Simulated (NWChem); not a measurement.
|  | SMILES | formula | geometry optimised at |
|---|---|---|---|
| A | [GeH][F] | GeHF, singlet | PBE0/def2-SVP |
| B | O1CO[Si]1(N)F | CH4FNO2Si | B3LYP/6-31G* (spherical d) |
| C | [F][HfH2][F] | HfH2F2 | PBE0/def2-SVP |
| D | [SnH][Cl] | SnHCl, singlet | PBE0/def2-SVP |

**Question.** Rank by lowest singlet excitation energy, lowest first, as NWChem gives it at B3LYP/def2-SVP, TDA; def2 core potentials past Kr. Flexible species stand in one conformer each, which need not be the lowest.

**Answer.** D (2.66 eV), A (3.05 eV), C (4.66 eV), B (7.53 eV)
